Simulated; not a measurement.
Species: Al I. Configuration: [Ne] 3s2 3p1 (the NIST ground configuration). All-electron calculation, Dirac Kohn-Sham, LDA (Slater exchange, Perdew-Wang correlation), spin-unpolarised, spherical densities, finite nucleus; open shells are shared between the two j in proportion to 2j + 1; Fermi nuclear charge, rms radius 3.061 fm. Program: a radial shooting solver on a logarithmic mesh with Libxc functionals.

Normalised radial functions P(r) = r R(r) (large component), r in bohr:

| r | 2p3/2 | 3p1/2 | 3p3/2 |
|---|---|---|---|
| 0.008345 | 0.0045 | 0.0010 | 0.0009 |
| 0.01225 | 0.0095 | 0.0020 | 0.0019 |
| 0.01799 | 0.0198 | 0.0042 | 0.0040 |
| 0.02641 | 0.0404 | 0.0084 | 0.0082 |
| 0.03846 | 0.0795 | 0.0164 | 0.0161 |
| 0.05647 | 0.1531 | 0.0315 | 0.0310 |
| 0.08291 | 0.2812 | 0.0574 | 0.0568 |
| 0.1217 | 0.4826 | 0.0978 | 0.0970 |
| 0.1787 | 0.7551 | 0.1508 | 0.1499 |
| 0.2624 | 1.0427 | 0.2016 | 0.2010 |
| 0.3852 | 1.2206 | 0.2166 | 0.2166 |
| 0.5655 | 1.1564 | 0.1534 | 0.1543 |
| 0.8302 | 0.8398 | -0.0096 | -0.0077 |
| 1.219 | 0.4321 | -0.2432 | -0.2408 |
| 1.775 | 0.1443 | -0.4582 | -0.4562 |
| 2.606 | 0.0250 | -0.5547 | -0.5539 |
| 3.827 | 0.0017 | -0.4678 | -0.4685 |
| 5.618 | 0.0000 | -0.2670 | -0.2682 |
| 8.248 | 0.0000 | -0.0932 | -0.0940 |
| 12.11 | 0.0000 | -0.0169 | -0.0172 |

2p3/2: eigenvalue -69.568 eV, 0 radial nodes, <r> = 0.605 bohr, 90 % of the charge inside 1.03 bohr. 3p1/2: eigenvalue -2.795 eV, 1 radial node at r = 0.816 bohr, <r> = 3.43 bohr, 90 % of the charge inside 5.49 bohr. 3p3/2: eigenvalue -2.778 eV, 1 radial node at r = 0.818 bohr, <r> = 3.44 bohr, 90 % of the charge inside 5.50 bohr.

The calculation behind this needed 0.07 s (wall time) on one thread of Intel Xeon Platinum 8375C. The host was shared with other jobs, which can slow a run.
